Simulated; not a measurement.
Results of a calculation; reference values are marked as such.
Species: Ac37+. Configuration: [Kr] 4d10 4f6.

Code: a radial shooting solver on a logarithmic mesh with Libxc functionals. Model: scalar-relativistic Kohn-Sham, exchange-only B88, spin-polarised, spherical densities, finite nucleus; open shells are filled with parallel spins first (spin-orbit coupling, left out, can overturn this in heavy ions); Fermi nuclear charge, rms radius 5.6697 fm.

Energy parts (Ry):
| part | energy |
|---|---|
| total | -49859.9123 |
| kinetic | 58048.0801 |
| electron-nucleus | -120135.1563 |
| Hartree | 13001.4999 |
| exchange | -774.3360 |

Orbitals (lengths in bohr, moments of r in powers of bohr; <r^-3> diverges for s and p1/2; r(90%) holds 90 % of the orbital's charge):
\begin{tabular}{lrrrrrr}
orbital & occ. & eigenvalue (Ry) & <r^-3> & <r> & <r^4> & r(90%) \\ \hline
1s up & 1 & -7967.343 & - & 0.01433 & 2.333e-07 & 0.0264 \\
1s down & 1 & -7967.345 & - & 0.01433 & 2.333e-07 & 0.0264 \\
2s up & 1 & -1554.659 & - & 0.06020 & 0.00003246 & 0.0939 \\
2s down & 1 & -1554.634 & - & 0.06020 & 0.00003245 & 0.0939 \\
2p up & 3 & -1322.815 & 41330 & 0.05561 & 0.00002861 & 0.0909 \\
2p down & 3 & -1322.793 & 41330 & 0.05561 & 0.00002860 & 0.0909 \\
3s up & 1 & -463.6905 & - & 0.1548 & 0.001132 & 0.227 \\
3s down & 1 & -463.0225 & - & 0.1547 & 0.001127 & 0.227 \\
3p up & 3 & -398.5958 & 9970 & 0.1581 & 0.001310 & 0.236 \\
3p down & 3 & -397.8973 & 10000 & 0.1579 & 0.001304 & 0.236 \\
3d up & 5 & -339.3882 & 1140 & 0.1435 & 0.0009999 & 0.222 \\
3d down & 5 & -338.8508 & 1144 & 0.1433 & 0.0009935 & 0.221 \\
4s up & 1 & -184.0467 & - & 0.3253 & 0.01996 & 0.463 \\
4s down & 1 & -183.0914 & - & 0.3258 & 0.02008 & 0.463 \\
4p up & 3 & -161.5703 & 2898 & 0.3440 & 0.02558 & 0.493 \\
4p down & 3 & -160.6811 & 2879 & 0.3446 & 0.02575 & 0.494 \\
4d up & 5 & -138.5956 & 315.0 & 0.3485 & 0.02867 & 0.510 \\
4d down & 5 & -137.7107 & 312.4 & 0.3494 & 0.02895 & 0.511 \\
4f up & 6 & -115.3537 & 75.00 & 0.3292 & 0.02474 & 0.495 \\
4f down & 0 & -114.3212 & 74.62 & 0.3303 & 0.02519 & 0.498 \\
\end{tabular}

The highest occupied level is 4f up at -1569.5 eV. The density falls to 0.001 e/bohr^3 at r = 1.03 bohr. For comparison, the ionisation energy in NIST's Atomic Spectra Database is 1610 eV (theoretical). In exact Kohn-Sham theory the highest level is minus the ionisation energy, but local and semilocal functionals leave it too shallow, through self-interaction and a potential that decays too fast; potentials with the right tail come closer. Spin moment in Bohr magnetons: 6. The electron density at the nucleus is 5.305e+06 e/bohr^3 (large components only). The spin density at the nucleus is -90.9 e/bohr^3 (1s 0.3, 2s -20.9, 3s -196.7, 4s 126.4). Summed over all electrons, <r^2> = 3.680 bohr^2, which gives a Langevin (diamagnetic) susceptibility term of -2.91 x 10^-6 cm^3/mol.

Timing: the run behind this took 0.21 s of wall time on one thread (processor not recorded).
